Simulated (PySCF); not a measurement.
Choosing a molecule for a target property.

Species are written as SMILES; each is one conformer at its optimised geometry, gas phase, non-relativistic unless stated; the electronic structure was computed with PySCF and density fitting.

The conformers computed, where there is a choice (atom-mapped SMILES and torsion angles):
- `[CH3:1][CH2:2][CH2:3][P@@:4]1(=[S:5])[CH:6]=[C:7]1[CH2:8][CH3:9]`: C1–C2–C3–P4 60°, C2–C3–P4–S5 51°, C6–C7–C8–C9 3°
- `[CH3:1][CH2:2][CH2:3][CH2:4][PH2+:5][CH2:6][C:7]#[N:8]`: C1–C2–C3–C4 176°, C2–C3–C4–P5 52°, C3–C4–P5–C6 163°, C4–P5–C6–C7 179°
- `[CH2:1]=[CH:2]/[CH:3]=[CH:4]/[C:5]([CH3:6])([CH3:7])[CH3:8]`: C1–C2–C3–C4 180°, C3–C4–C5–C6 121°
- `[Cl:1][SiH2:2][C:3]1=[C:4]([O:5][CH2:6][CH:7]2[CH2:8][CH2:9]2)[CH2:10]1`: Cl1–Si2–C3–C4 133°, C3–C4–O5–C6 6°, C4–O5–C6–C7 90°, O5–C6–C7–C8 -156°
- `[O:1]=[CH:2][Si@H:3]([SiH2:4][O:5][SiH3:6])[S:7][SiH3:8]`: O1–C2–Si3–Si4 95°, C2–Si3–Si4–O5 -116°, Si3–Si4–O5–Si6 -8°, C2–Si3–S7–Si8 36°
- `[F:1][C:2]([F:3])([F:4])[SiH2:5][C:6]([Cl:7])([Cl:8])[Cl:9]`: F1–C2–Si5–C6 180°, C2–Si5–C6–Cl7 -61°
- `[CH2:1]=[CH:2][N:3]([SiH3:4])[C@H:5]([CH3:6])[C:7]([F:8])([F:9])[F:10]`: C1–C2–N3–Si4 -169°, C2–N3–C5–C6 -92°, N3–C5–C7–F8 -170°
- `[CH2:1]=[C:2]([CH2:3][CH2:4][CH3:5])[CH:6]1[CH2:7][CH2:8]1`: C1–C2–C3–C4 114°, C2–C3–C4–C5 -178°, C1–C2–C6–C7 42°

**Question.** Wanted: smallest rotational constant between 0.45 GHz and 0.8 GHz (GFN2-xTB) and HOMO energy below -10 eV (PBE0/pcSseg-1), at GFN2-xTB geometries. Which candidate meets both?
A. `O=C[Si@H]([SiH2]O[SiH3])S[SiH3]`
B. `CCCC[PH2+]CC#N`
C. `C=C/C=C/C(C)(C)C`
D. `Cl[SiH2]C1=C(OCC2CC2)C1`
E. `CCC[P@@]1(C(=C1)CC)=S`

**Answer.** B. Computed values:
| species | smallest rotational constant | HOMO energy |
| --- | --- | --- |
| Cl[SiH2]C1=C(OCC2CC2)C1 | 0.407 GHz | -6.65 eV |
| O=C[Si@H]([SiH2]O[SiH3])S[SiH3] | 0.496 GHz | -7.03 eV |
| CCCC[PH2+]CC#N | 0.562 GHz | -13.45 eV |
| CCC[P@@]1(C(=C1)CC)=S | 0.637 GHz | -6.25 eV |
| C=C/C=C/C(C)(C)C | 0.922 GHz | -6.48 eV |

**Question.** Wanted: HOMO–LUMO gap below 5.4 eV (PBE0/pcSseg-1) and dipole moment above 1 D (PBE0/pcSseg-1), at GFN2-xTB geometries. Which candidate meets both?
A. `Cl[SiH2]C1=C(OCC2CC2)C1`
B. `C=C/C=C/C(C)(C)C`
C. `FC(F)(F)[SiH2]C(Cl)(Cl)Cl`
D. `C=C(CCC)C1CC1`
E. `O=C[Si@H]([SiH2]O[SiH3])S[SiH3]`
F. `CCC[P@@]1(=S)C=C1CC`
G. `C=CN([SiH3])[C@H](C)C(F)(F)F`

**Answer.** E. Computed values:
```csv
species,HOMO–LUMO gap,dipole moment
O=C[Si@H]([SiH2]O[SiH3])S[SiH3],5.00 eV,2.29 D
CCC[P@@]1(=S)C=C1CC,5.76 eV,4.82 D
C=C/C=C/C(C)(C)C,5.95 eV,0.66 D
Cl[SiH2]C1=C(OCC2CC2)C1,6.29 eV,3.35 D
C=CN([SiH3])[C@H](C)C(F)(F)F,6.84 eV,1.56 D
C=C(CCC)C1CC1,7.52 eV,0.47 D
FC(F)(F)[SiH2]C(Cl)(Cl)Cl,7.63 eV,2.12 D
```

Timing: 8 timed runs behind this (PBE0/pcSseg-1 NMR shielding; inputs of 11 to 22 atoms) took 34 s to 2.4 min of wall time each (median 40 s), on one thread of various Arm Neoverse and Intel Xeon processors (where recorded). Some hosts were shared with other jobs, which can slow a run.
